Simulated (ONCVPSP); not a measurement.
Transferability test, ONCV potential for Po

* Element: Po (Z = 84)
* Generator: ONCVPSP 4.0.1
* Type: optimised norm-conserving Vanderbilt (ONCV)
* Functional: PBEsol
* Relativity: non-relativistic
* Frozen core: [Xe] 4f14 5d10
* Valence charge: 6
* Reference configuration: 6s2 6p4
* Partial waves: 6s: rc 2.20 bohr, ncon 4, nbas 7, qcut 2.4 1/bohr, 2 projectors, debl 1.1 Ha; 6p: rc 2.25 bohr, ncon 3, nbas 7, qcut 4 1/bohr, 2 projectors, debl 2.6 Ha
* Local potential: polynomial inside 1.85 bohr (lpopt 3, dvloc0 4 Ha)
* Core correction: Teter function, fcfact 5.25, rcfact 1.75

Energies are relative to the spin-unpolarised reference configuration 6s2 6p4; without spin polarisation the order of configurations can differ from experiment.

```csv
valence configuration,charge,ΔE all-electron (eV),error AE − PS (meV)
6s2 6p3,+1,9.332,-66
6s2 6p2,+2,26.300,-332
6s2 6p1,+3,51.560,-901
6s1 6p4,+1,17.337,-67
```

Levels in the configuration 6s2 6p1:

```
level  all-electron (eV)  pseudo (eV)
   6s            -38.615      -39.297
   6p            -29.587      -30.350
```

Note: no bound ghost flagged; GHOST(+) flagged for s at 109.2 eV.

Timing: the ONCVPSP run behind this took 4.4 s of wall time on one thread (processor not recorded).
